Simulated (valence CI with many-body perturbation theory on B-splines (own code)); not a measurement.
Energy levels of No²⁹⁺

Computed by relativistic CI+MBPT: five valence electrons over a frozen Dirac-Fock core [Xe] 4f14, a basis of 7 s, 7 p, 8 d, 6 f, 4 g, 1 h functions for each j, with the one-electron correlation potential Σ1 (screened to all orders), the two-electron term Σ2, the three-electron term Σ3, Breit, model QED; selected single and double excitations, second order for the rest (own B-spline code, finite nucleus).

No measured spectrum was set against this ion. As an estimate, large intervals hold to a few tenths of a per cent, small ones and those within an open d or f shell to about a per cent. Among the levels kept, up to 290 cm⁻¹ of a level comes from second order outside the variational space, and about a tenth of that is noise between levels of different J, which matters for small intervals. Only levels of the ground parity were solved; by the run's estimate the other parity begins above the list, which can be wrong where configurations are misplaced.

Levels 1 to 33 of 33, with energies above the lowest level, (5d3/2^4 5d5/2) J=5/2. "Leading %" is the weight of the configuration and term that name the level; weights of strongly mixed levels are sums over their largest components and can fall short. In the jj column 3d3/2^4 stands for four electrons in 3d with j = 3/2. Lifetimes count E1, E2, E3, M1 and M2 decay at the calculated energies, and are blank where another channel may lead or the interval is too uncertain; long ones can be off by a factor of two.

```tsv
No.	Configuration	Term	J	E (cm⁻¹)	Leading %	Lifetime	Second component	Leading jj
1	5d⁵	²D	5/2	0	25		24 % 5d⁵ ⁴P	5d3/2^4 5d5/2 (97 %)
2	5d⁵	⁶S	5/2	141440	34	10.9 μs	22 % 5d⁵ ²F	5d3/2^3 5d5/2^2 (95 %)
3	5d⁵	⁴G	7/2	166940	31	22.3 μs	24 % 5d⁵ ²F	5d3/2^3 5d5/2^2 (99 %)
4	5d⁵	⁴D	3/2	170100	39	10.4 μs	27 % 5d⁵ ⁴P	5d3/2^3 5d5/2^2 (99 %)
5	5d⁵	²H	11/2	173340	44		31 % 5d⁵ ⁴G	5d3/2^3 5d5/2^2 (99 %)
6	5d⁵	²G	9/2	182370	33	7.54 ms	25 % 5d⁵ ⁴G	5d3/2^3 5d5/2^2 (98 %)
7	5d⁵	²D	5/2	189310	35	373 μs	25 % 5d⁵ ⁴D	5d3/2^3 5d5/2^2 (96 %)
8	5d⁵	⁴P	1/2	196450	38	1.57 ms	33 % 5d⁵ ²S	5d3/2^3 5d5/2^2 (94 %)
9	5d⁵	²F	7/2	198630	40	538 μs	35 % 5d⁵ ²G	5d3/2^3 5d5/2^2 (98 %)
10	5d⁵	²D	3/2	235020	63	105 μs	19 % 5d⁵ ⁴F	5d3/2^3 5d5/2^2 (94 %)
11	5d⁵	⁶S	5/2	306500	36	5.23 μs	26 % 5d⁵ ²D	5d3/2^2 5d5/2^3 (94 %)
12	5d⁵	⁴D	7/2	325540	52	9.27 μs	42 % 5d⁵ ⁴G	5d3/2^2 5d5/2^3 (99 %)
13	5d⁵	⁴G	11/2	329810	50	13.8 μs	49 % 5d⁵ ²I	5d3/2^2 5d5/2^3 (99 %)
14	5d⁵	⁴G	9/2	332510	63	13.8 μs	35 % 5d⁵ ²G	5d3/2^2 5d5/2^3 (98 %)
15	5d⁵	⁴D	1/2	338990	78	7.44 μs	18 % 5d⁵ ²S	5d3/2^2 5d5/2^3 (98 %)
16	5d⁵	²I	13/2	343430	100	67.5 μs		5d3/2^2 5d5/2^3 (100 %)
17	5d⁵	⁴P	3/2	344680	53	5.37 μs	35 % 5d⁵ ⁴F	5d3/2^2 5d5/2^3 (98 %)
18	5d⁵	²F	5/2	346270	42	9.66 μs	32 % 5d⁵ ⁴D	5d3/2^2 5d5/2^3 (98 %)
19	5d⁵	²H	9/2	360540	52	8.16 μs	48 % 5d⁵ ⁴F	5d3/2^2 5d5/2^3 (99 %)
20	5d⁵	²G	7/2	364090	61	26.9 μs	35 % 5d⁵ ²F	5d3/2^2 5d5/2^3 (99 %)
21	5d⁵	⁴F	5/2	366470	65	7.80 μs	26 % 5d⁵ ²D	5d3/2^2 5d5/2^3 (98 %)
22	5d⁵	²D	3/2	367500	83	19.5 μs	15 % 5d⁵ ⁴D	5d3/2^2 5d5/2^3 (94 %)
23	5d⁵	⁴P	1/2	379840	47	10.6 μs	41 % 5d⁵ ²P	5d3/2^2 5d5/2^3 (91 %)
24	5d⁵	²G	7/2	382600	48	15.1 μs	32 % 5d⁵ ²F	5d3/2^2 5d5/2^3 (97 %)
25	5d⁵	²G	9/2	400210	80	27.3 μs	11 % 5d⁵ ²H	5d3/2^2 5d5/2^3 (98 %)
26	5d⁵	²P	3/2	427980	74	25.3 μs	23 % 5d⁵ ²D	5d3/2^2 5d5/2^3 (98 %)
27	5d⁵	²D	5/2	437890	80	14.9 μs	9 % 5d⁵ ²F	5d3/2^2 5d5/2^3 (95 %)
28	5d⁵	⁴P	5/2	495370	34	3.38 μs	27 % 5d⁵ ²F	5d3/2 5d5/2^4 (97 %)
29	5d⁵	²F	7/2	515300	29	4.93 μs	27 % 5d⁵ ⁴F	5d3/2 5d5/2^4 (99 %)
30	5d⁵	⁴D	3/2	520180	31	3.98 μs	29 % 5d⁵ ²D	5d3/2 5d5/2^4 (98 %)
31	5d⁵	²H	11/2	522010	54	6.24 μs	26 % 5d⁵ ²I	5d3/2 5d5/2^4 (99 %)
32	5d⁵	²G	9/2	533900	51	6.93 μs	19 % 5d⁵ ⁴F	5d3/2 5d5/2^4 (98 %)
33	5d⁵	²D	5/2	542910	58	6.21 μs	23 % 5d⁵ ²F	5d3/2 5d5/2^4 (96 %)
```

The ionisation energy to 5d⁴ ³P0 of the next ion comes out as 876.18 eV (NIST: 875 ± 4 eV (theoretical)). All 33 levels together are meant to be complete up to 543570 cm⁻¹.

The run behind this took 4.9 min (wall time) on one thread of Arm Neoverse N1. The host was shared with other jobs, which can slow a run.
